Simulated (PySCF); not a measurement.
CH₇FO₂SSi₂, singlet, at a GFN2-xTB geometry, atoms displaced at random by about 0.08 Å a coordinate.

The PySCF input:
```python
from pyscf import gto, scf, dft

mol = gto.M(
    atom='''
Si    1.88169617    1.13834924    0.14888132
F     1.16226585    1.39572492    1.50626222
S     1.24749841   -0.76449959   -0.71526100
Si   -1.21522764   -0.66994506   -0.23158581
C    -1.60226702    0.89630004   -1.02654637
O    -1.92332186   -1.79284912   -0.75434883
O    -1.19417510   -0.57565297    1.67772580
H     3.32065526    0.74135842    0.59138936
H     1.54639517    2.08683573   -0.81964394
H    -2.83192760    0.91395251   -0.86805790
H    -1.48638318    0.97962723   -2.13902006
H    -1.29653211    2.00186872   -0.64561825
H    -1.66450753   -2.63266714   -0.51523739
H    -0.73031449    0.04016954    1.92981074
''',
    basis='sto-3g',
    verbose=4,
)

mf = dft.RKS(mol)
mf.xc = 'pbe0'
mf.kernel()
g = mf.nuc_grad_method()
grad = g.kernel()
```

### Question
What does this run give for the number of basis functions, Mulliken (on the basis functions themselves) charges in atom order, nuclear repulsion energy, dipole moment?

### Answer

```yaml
number_of_basis_functions: 54
Mulliken (on the basis functions themselves) charges in atom order: Si1 0.60, F2 -0.27, S3 -0.31, Si4 0.91, C5 -0.39, O6 -0.53, O7 -0.48, H8 -0.12, H9 -0.12, H10 0.04, H11 0.08, H12 0.07, H13 0.27, H14 0.25
nuclear_repulsion_energy: 569.4750 Eh
dipole_moment: 1.57 D
```

### Question
Roughly what does it cost on one core?

### Answer
about 17 core-seconds (a rough figure).
